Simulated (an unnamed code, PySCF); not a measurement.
Energy difference R1 + R2 + R3 → P1, each structure at its B3LYP-D3(BJ)/def2-TZVP stationary point, reached from a drawn start (curvature not checked).
R1: H4O4Si (SMILES O[Si](O)(O)O), charge 0, multiplicity 1.
R2: HF (SMILES F), charge 0, multiplicity 1.
R3, H2O (SMILES O) (charge 0, multiplicity 1):
```xyz
3

O      0.0000     0.0000     0.3896
H      0.0000     0.7650    -0.1949
H      0.0000    -0.7650    -0.1949
```
P1, FH7O5Si (SMILES F.O.O[Si](O)(O)O) (charge 0, multiplicity 1, Z-matrix in Å and degrees):
```
Si
O 1 1.6137
H 2 0.9741 1 118.41
O 1 1.6297 2 108.98 3 52.53
H 4 0.9602 1 118.34 2 -169.65
O 1 1.6343 2 108.72 3 179.24
H 6 0.9606 1 117.34 2 -33.85
O 1 1.6675 2 113.98 3 -64.96
H 8 0.9622 1 114.74 2 -87.73
F 3 1.8050 2 161.00 1 40.34
H 10 0.9700 3 103.26 2 -6.62
O 11 1.5533 10 171.56 3 4.66
H 12 0.9625 11 115.48 10 114.27
H 12 0.9811 13 107.29 11 119.03
```

P less R. No zero-point or thermal terms. One arrangement of each flexible species, with no search for the lowest. No counterpoise correction.

Correlated levels freeze the cores. CBS: X⁻³ extrapolation of the correlation energy, Hartree–Fock from the larger set.

Programs: the unnamed code with Gaussian orbitals; PySCF for the D3/D4 terms. Each number belongs to the level named beside it.

The comparison value is -20.55 kcal/mol (MP2/CBS(aug-cc-pV(T+d)Z, aug-cc-pV(Q+d)Z) + ΔCCSD(T)/aug-cc-pV(D+d)Z). It is a level with limits of its own, not the exact answer.

Problem. Order these levels by how close they come to the comparison value for the reaction energy, closest first: PBE/def2-TZVPPD, CAM-B3LYP/def2-TZVPPD, SVWN5/def2-TZVPPD, B3LYP-D4/def2-TZVPPD, PBE0-D4/def2-TZVPPD. Give each level's value less the comparison value.

Solution. PBE/def2-TZVPPD (-0.52 kcal/mol), CAM-B3LYP/def2-TZVPPD (-0.97 kcal/mol), B3LYP-D4/def2-TZVPPD (-1.36 kcal/mol), PBE0-D4/def2-TZVPPD (-1.54 kcal/mol), SVWN5/def2-TZVPPD (-13.40 kcal/mol)
